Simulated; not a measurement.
Consider the formal exchange of groups at a C–C bond: `C[CH]1[CH2][SbH]1` + `[NH2][ZnH]` → `[NH2][Zn][CH]1[CH2][SbH]1` + CH₄.

Gas-phase electronic energies from the program, PBE0-D4/def2-TZVP geometries. CCSD(T)/CBS adds triple-zeta CCSD(T) − MP2 to the extrapolated MP2 energy (def2 sets, frozen cores). This one scheme is used for every species. Elements past krypton have def2 core potentials. For Sb outer-core shells are correlated without core-valence functions, which leaves a few kJ/mol of doubt a bond. Scalar relativity is left out up to krypton. One conformer a species, not always the lowest.

```json
{"level": "HF/def2-SVP", "ΔE (eV)": "-0.38"}
{"level": "MP2/def2-SVP", "ΔE (eV)": "-0.49"}
{"level": "MP2/CBS(def2)", "ΔE (eV)": "-0.59"}
{"level": "CCSD/CBS(def2)", "ΔE (eV)": "-0.51"}
```

Q: What does CCSD(T)/CBS give? (Estimate.)

A: Computed: -0.54 eV. The listed levels differ from it by 0.16, 0.05, -0.05, 0.03 eV.

Largest T1 diagnostic among the species: 0.016.

Leaving LDA and LC-ωPBE aside and taking each functional with its dispersion term where it has one, the values, not all of them listed here, spread over 0.11 eV, from r2SCAN-D4 to B97M-V. LDA lies +0.06 eV from PBE without D4. From BLYP to BHLYP (50 % exact exchange), in def2-TZVPP and without D4, ΔE moves by +0.04 eV.

Wall times of runs on species here: PBE0-D4/def2-TZVP vibrational analysis (4 runs), 1.7 s to 2.5 min each. They ran on 2 to 4 threads of AMD EPYC 7R13 (where recorded), plus one NVIDIA H100 GPU for one of the runs. Some shared hosts and GPUs; development build.
